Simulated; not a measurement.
Results of a calculation; reference values are marked as such.
Cf+, configuration [Rn] 5f10 7s1 (the NIST ground configuration). Code: a radial shooting solver on a logarithmic mesh with Libxc functionals. Model: Dirac Kohn-Sham, PBE, spin-unpolarised, spherical densities, point nucleus; open shells are shared between the two j in proportion to 2j + 1; speed of light set to 685.18 atomic units (5 times the physical value, a model run).

Normalised radial functions P(r) = r R(r) (large component), r in bohr:

| r | 5d5/2 | 6s1/2 | 6p3/2 |
|---|---|---|---|
| 0.002198 | 0.0002 | 0.0641 | 0.0040 |
| 0.003027 | 0.0004 | 0.0806 | 0.0073 |
| 0.004168 | 0.0010 | 0.0974 | 0.0131 |
| 0.005786 | 0.0024 | 0.1114 | 0.0232 |
| 0.007968 | 0.0060 | 0.1154 | 0.0393 |
| 0.01106 | 0.0144 | 0.0999 | 0.0644 |
| 0.01523 | 0.0328 | 0.0551 | 0.0977 |
| 0.02098 | 0.0711 | -0.0231 | 0.1347 |
| 0.02912 | 0.1461 | -0.1213 | 0.1593 |
| 0.0401 | 0.2668 | -0.1839 | 0.1396 |
| 0.05567 | 0.4258 | -0.1357 | 0.0423 |
| 0.07667 | 0.5358 | 0.0489 | -0.1138 |
| 0.1056 | 0.4414 | 0.2406 | -0.2206 |
| 0.1466 | 0.0025 | 0.1776 | -0.1140 |
| 0.2018 | -0.5745 | -0.1751 | 0.1777 |
| 0.278 | -0.7252 | -0.3529 | 0.3010 |
| 0.3859 | -0.0335 | 0.0577 | -0.0360 |
| 0.5314 | 0.9621 | 0.5111 | -0.4338 |
| 0.7377 | 1.3307 | 0.1864 | -0.2428 |
| 1.016 | 0.9074 | -0.6088 | 0.4192 |
| 1.399 | 0.3583 | -0.9694 | 0.8618 |
| 1.942 | 0.0766 | -0.6971 | 0.7712 |
| 2.674 | 0.0084 | -0.2837 | 0.4138 |
| 3.683 | 0.0004 | -0.0638 | 0.1364 |
| 5.113 | 0.0000 | -0.0065 | 0.0240 |
| 7.041 | 0.0000 | -0.0003 | 0.0020 |
| 9.774 | 0.0000 | 0.0000 | 0.0001 |
| 13.46 | 0.0000 | 0.0000 | 0.0000 |

5d5/2: eigenvalue -136.36 eV, 2 radial nodes at r = 0.147, 0.390 bohr, <r> = 0.776 bohr, 90 % of the charge inside 1.13 bohr. 6s1/2: eigenvalue -44.192 eV, 5 radial nodes at r = 0.0193, 0.0714, 0.175, 0.374, 0.797 bohr, <r> = 1.55 bohr, 90 % of the charge inside 2.22 bohr. 6p3/2: eigenvalue -28.187 eV, 4 radial nodes at r = 0.0611, 0.168, 0.377, 0.837 bohr, <r> = 1.77 bohr, 90 % of the charge inside 2.56 bohr.

Timing: the calculation behind this took 0.31 s of wall time on one thread (processor not recorded).
